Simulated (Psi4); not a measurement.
Input for Psi4:
```
memory 2 GB

molecule {
1 1
Sb    0.00091529    0.04574701    0.00212934
H    -1.22925300   -1.14346040   -0.03197396
H     1.18257339   -1.18963699   -0.07662236
}

set {
  basis def2-svpd
}

energy('bhhlyp')
print_variables()
```

Q: Give the total energy at the level BHHLYP/def2-SVPD run with Psi4 1.11.

A: -241.0249 Eh

Q: Predict the number of basis functions from BHHLYP/def2-SVPD.

A: 48
